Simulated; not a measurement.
Reactions of Al₂FH₇Si₂ (`[F][AlH][SiH2][SiH2][AlH2]`).

Computed with an electronic-structure code on PBE0-D4/def2-TZVP structures; ΔE is electronic, products minus reactants. CCSD(T)/CBS is the MP2 limit (def2-TZVPP, def2-QZVPP) plus CCSD(T) − MP2 in def2-TZVPP, frozen cores. This one scheme is used for every species. For Br outer-core shells are correlated without core-valence functions, which leaves a few kJ/mol of doubt a bond. Scalar relativity is left out up to krypton. Each species was taken in one conformer, which may not be the lowest. Close contacts that the SMILES don't draw, and that count in the energies: Al···F 1.96 Å in `[F][AlH][SiH2][SiH2][AlH2]`; H···Al 2.01 Å in `[AlH2][SiH2][SiH2][SiH3]`.

```tsv
reaction	HF/CBS(def2) (eV)	CCSD/CBS(def2) (eV)
`[F][AlH][SiH2][SiH2][AlH2]` + `O=CS[SiH3]` → `[F][AlH][S][SiH3]` + `O=C[SiH2][SiH2][AlH2]`	-0.61	-0.34
`[F][AlH][SiH2][SiH2][AlH2]` + HBr → `[F][AlH][Br]` + `[AlH2][SiH2][SiH3]`	-1.39	-1.05
`[F][AlH][SiH2][SiH2][AlH2]` + `[NH2][ZnH]` → `[NH2][Zn][AlH][F]` + `[AlH2][SiH2][SiH3]`	0.05	0.31
`[F][AlH][SiH2][SiH2][AlH2]` + `OO` → `O[SiH2][AlH2]` + `O[SiH2][AlH][F]`	-4.95	-4.37
`[F][AlH][SiH2][SiH2][AlH2]` + `C#C[SiH3]` → `C#[C][AlH][F]` + `[AlH2][SiH2][SiH2][SiH3]`	0.32	0.25
`[F][AlH][SiH2][SiH2][AlH2]` + H–F → `[F][AlH][F]` + `[AlH2][SiH2][SiH3]`	-1.68	-1.28
`[F][AlH][SiH2][SiH2][AlH2]` + `CBNC` → `CB[SiH2][SiH2][AlH2]` + `C[NH][AlH][F]`	1.34	1.37
`[F][AlH][SiH2][SiH2][AlH2]` + `N=C(O)[SiH3]` → `[AlH2][SiH2][SiH2][SiH3]` + `N=[C](O)[AlH][F]`	0.68	0.59
`[F][AlH][SiH2][SiH2][AlH2]` + `CB(O)F` → `O[B](F)[AlH][F]` + `C[SiH2][SiH2][AlH2]`	1.08	1.20
```

Problem. Give the CCSD(T)/CBS values in the same order. (Best estimate.)

Solution. Computed: -0.27, -0.99, 0.36, -4.23, 0.24, -1.21, 1.39, 0.57, 1.22 eV.

Largest T1 diagnostic: 0.017, for `O=CS[SiH3]`.

Wall-clock times of runs on species here (2 to 15 atoms): PBE0-D4/def2-TZVPP single point (25 runs), 0.15 to 6 s each; MP2/def2-QZVPP single point (19 runs), 2.8 to 46 s each; PBE0-D4/def2-TZVP relaxation (25 runs), 0.76 s to 2.9 min each; PBE0-D4/def2-TZVP vibrational analysis (23 runs), 1.2 s to 5.3 min each. They ran on 2 to 4 threads of various AMD EPYC, Arm Neoverse and Intel Xeon processors (where recorded). Some hosts were shared, and the program was a development build.
